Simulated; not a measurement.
Values are calculated unless marked as measured or tabulated.
Species: Eu3+. Configuration: [Kr] 4d10 4f6.5 5s2 5p5.5 (fractional occupations, a model configuration).

Code: a radial shooting solver on a logarithmic mesh with Libxc functionals. Model: scalar-relativistic Kohn-Sham, exchange-only PBE, spin-polarised, spherical densities, finite nucleus; open shells are filled with parallel spins first (spin-orbit coupling, left out, can overturn this in heavy ions); Fermi nuclear charge, rms radius 5.1115 fm.

Energy parts (hartree):
total: -10838.3106
kinetic: 11613.3420
electron-nucleus: -26360.6802
Hartree: 4147.0457
exchange: -238.0181

Orbitals (lengths in bohr, moments of r in powers of bohr; r(max) is where P^2 peaks):
| orbital | occ. | eigenvalue (hartree) | <r^4> | r(max) | <r^2> |
|---|---|---|---|---|---|
| 1s up | 1 | -1778.354 | 1.225e-06 | 0.01420 | 0.0006793 |
| 1s down | 1 | -1778.353 | 1.225e-06 | 0.01420 | 0.0006793 |
| 2s up | 1 | -292.8734 | 0.0001961 | 0.08056 | 0.01068 |
| 2s down | 1 | -292.8715 | 0.0001961 | 0.08056 | 0.01068 |
| 2p up | 3 | -261.0744 | 0.0001459 | 0.06513 | 0.008591 |
| 2p down | 3 | -261.0725 | 0.0001459 | 0.06513 | 0.008590 |
| 3s up | 1 | -65.26100 | 0.007658 | 0.2289 | 0.07123 |
| 3s down | 1 | -65.17385 | 0.007629 | 0.2288 | 0.07110 |
| 3p up | 3 | -55.36318 | 0.008022 | 0.2245 | 0.07137 |
| 3p down | 3 | -55.27626 | 0.007984 | 0.2244 | 0.07122 |
| 3d up | 5 | -42.11490 | 0.006443 | 0.1838 | 0.06011 |
| 3d down | 5 | -42.04802 | 0.006399 | 0.1837 | 0.05992 |
| 4s up | 1 | -13.84445 | 0.1902 | 0.5274 | 0.3616 |
| 4s down | 1 | -13.62722 | 0.1900 | 0.5272 | 0.3614 |
| 4p up | 3 | -10.58755 | 0.2496 | 0.5504 | 0.4085 |
| 4p down | 3 | -10.37059 | 0.2496 | 0.5501 | 0.4083 |
| 4d up | 5 | -6.04918 | 0.3993 | 0.5731 | 0.4952 |
| 4d down | 5 | -5.83212 | 0.4025 | 0.5726 | 0.4961 |
| 4f up | 6.5 | -1.16868 | 2.721 | 0.5890 | 1.024 |
| 4f down | 0 | -0.96984 | 3.891 | 0.5909 | 1.167 |
| 5s up | 1 | -2.65603 | 6.118 | 1.220 | 2.044 |
| 5s down | 1 | -2.51338 | 6.622 | 1.233 | 2.119 |
| 5p up | 3 | -1.84864 | 11.37 | 1.374 | 2.740 |
| 5p down | 2.5 | -1.73626 | 12.73 | 1.399 | 2.888 |
| 5d up | 0 | -0.88577 | 51.46 | 1.838 | 5.633 |
| 5d down | 0 | -0.82940 | 61.87 | 1.918 | 6.176 |
| 6s up | 0 | -0.81538 | 173.4 | 2.948 | 11.14 |
| 6s down | 0 | -0.78825 | 188.5 | 3.013 | 11.61 |

The highest occupied level is 4f up at -31.801 eV. The electron density at the nucleus is 6.057e+05 e/bohr^3 (large components only). The density falls to 0.001 e/bohr^3 at r = 3.31 bohr. The spin density at the nucleus is 0.42 e/bohr^3 (1s -0.23, 2s -0.69, 3s -14.43, 4s 1.11, 5s 14.66).

The calculation behind this took 0.34 s of wall time on one thread (processor not recorded).
